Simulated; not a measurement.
Reactions of CH$_{6}$F$_{2}$Si$_{2}$, SMILES `C[SiH2][SiH](F)F`.

Isolated molecules relaxed with PBE0-D4/def2-TZVP; ΔE leaves out vibrations. CCSD(T)/CBS adds triple-zeta CCSD(T) − MP2 to the extrapolated MP2 energy (def2 sets, frozen cores). This one scheme is used for every species. For Ga, Se outer-core shells are correlated without core-valence functions, which leaves a few kJ/mol of doubt a bond. Scalar relativity is left out up to krypton. Each species was taken in one conformer, which may not be the lowest.

Order these by ΔE at CCSD(T)/CBS, lowest first. (An estimate is asked.)
A. `C[SiH2][SiH](F)F` + H–F → `F[SiH](F)F` + `C[SiH3]`
B. `C[SiH2][SiH](F)F` + `C=C[SiH2]O` → `C=C[SiH2]O[SiH](F)F` + `C[SiH3]`
C. `C[SiH2][SiH](F)F` + `C=N` → `C=N[SiH2]C` + `F[SiH2]F`
D. `C[SiH2][SiH](F)F` + `CBNC` → `CBN[SiH2]C` + `C[SiH](F)F`
E. `C[SiH2][SiH](F)F` + `B[SeH]` → `B[Se][SiH2]C` + `F[SiH2]F`
F. `C[SiH2][SiH](F)F` + `F[SiH2]Cl` → `C[SiH2][SiH](F)Cl` + `F[SiH2]F`
G. `C[SiH2][SiH](F)F` + `[OH][Ga]([F])[SH]` → `C[O][Ga]([F])[SH]` + `F[SiH](F)[SiH3]`
H. `C[SiH2][SiH](F)F` + `O[SiH3]` → `C[SiH2]O[SiH3]` + `F[SiH2]F`

A (-1.77 eV), B (-1.65 eV), D (-1.51 eV), H (-1.30 eV), E (-0.78 eV), C (-0.53 eV), F (-0.08 eV), G (+1.06 eV).

Largest T1 diagnostic: 0.014, for `[OH][Ga]([F])[SH]`.

Wall times of runs on species here: PBE0-D4/def2-TZVP vibrational analysis (17 runs), 1.2 s to 6.1 min each. They ran on 2 to 4 threads of various AMD EPYC and Arm Neoverse processors (where recorded), plus one NVIDIA H100 GPU for one of the runs. Some shared hosts and GPUs; development build.
